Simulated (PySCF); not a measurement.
HLiO, singlet, at a GFN2-xTB geometry (such geometries of metal compounds can be far from the true shape).

PySCF was given this input:
```python
from pyscf import gto, scf, mcscf
import numpy

mol = gto.M(
    atom='''
Li   -0.00000000   -0.00000000   -1.22244050
O     0.00000000    0.00000000    0.30206273
H     0.00000000    0.00000000    1.25081970
''',
    basis='6-31g*',
    verbose=4,
)

mf = scf.RHF(mol)
mf.kernel()
mc = mcscf.CASSCF(mf, 3, 4)
mc.fix_spin_(ss=0.0)
mc.kernel()
occ = numpy.linalg.eigvalsh(mc.fcisolver.make_rdm1(mc.ci, mc.ncas, mc.nelecas))[::-1]
ss = mc.fcisolver.spin_square(mc.ci, mc.ncas, mc.nelecas)[0]
print('natural occupations', occ.round(4), ' <S^2>', round(ss, 4))
```

What is the computed SCF-reference Mulliken (on the basis functions themselves) charges in atom order (CASSCF(4,3)/6-31G* (PySCF))?

Li1 0.62, O2 -1.03, H3 0.41

What is the computed SCF-reference HOMO-LUMO gap (CASSCF(4,3)/6-31G*)?

10.66 eV

Predict the SCF-reference dipole moment from CASSCF(4,3)/6-31G*.

4.04 D

What is the computed nuclear repulsion energy (CASSCF(4,3)/6-31G*)?

13.4347 Eh
